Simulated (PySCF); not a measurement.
TiF4(tmeda), C6H16F4N2Ti (singlet state).
SMILES: `C[N]1(C)CC[N](C)(C)->[Ti]<-1([F])([F])([F])[F]`

The closed-shell ground state was solved at several levels (PySCF, density fitting, gas phase, non-relativistic). Isolated species at its PBE0-D3(BJ)/def2-SVP geometry, gas phase.

| level | basis functions | HOMO (eV) | LUMO (eV) | gap (eV) | dipole (D) |
| --- | --- | --- | --- | --- | --- |
| PBE0/pcSseg-1 (pcSseg-2 on Ti) | 357 | -8.14 | -1.60 | 6.54 | 6.47 |
| PBE/pcSseg-1 (pcSseg-2 on Ti) | 357 | -6.68 | -2.50 | 4.18 | 6.14 |
| B3LYP/pcSseg-1 (pcSseg-2 on Ti) | 357 | -7.91 | -1.92 | 5.99 | 6.41 |

(1) Estimate the row for CAM-B3LYP/def2-SVPD, a basis of 414 functions; the other rows only guide the guess.

(2) Over all these levels, which gives the widest orbital gap and which the narrowest?

(3) In the pcSseg-1 (pcSseg-2 on Ti) basis, how does the gap go with the fixed share of exact exchange?

(4) How far do the dipole and the HOMO energy spread over the levels?

Answers

(1) HOMO -9.54 eV, LUMO -0.67 eV, gap 8.87 eV, dipole 6.48 D.

(2) CAM-B3LYP/def2-SVPD (range-separated hybrid) has the widest, 8.87 eV, and PBE/pcSseg-1 (pcSseg-2 on Ti) (GGA) the narrowest, 4.18 eV. Functional and basis both differ between the two, so the spread mixes both effects.

(3) PBE (0 %) 4.18 eV; B3LYP (20 %) 5.99 eV; PBE0 (25 %) 6.54 eV. Each rise in the share widens the gap here.

(4) The dipole runs from 6.14 to 6.48 D (mean 6.37 D) and the HOMO from -9.54 to -6.68 eV.

Wall-clock times with 29 atoms in the input: PBE0/pcSseg-1 Ti:pcSseg-2 NMR shielding, 2.1 min; B3LYP/pcSseg-1 Ti:pcSseg-2 NMR shielding, 2.2 min; PBE/pcSseg-1 Ti:pcSseg-2 NMR shielding, 3.3 min; TDDFT CAM-B3LYP/def2-SVPD, 4.8 min. They ran on 2 threads of Intel Xeon Platinum 8488C. Each time covers all that its run computed. The hosts were shared with other jobs, which can slow a run.
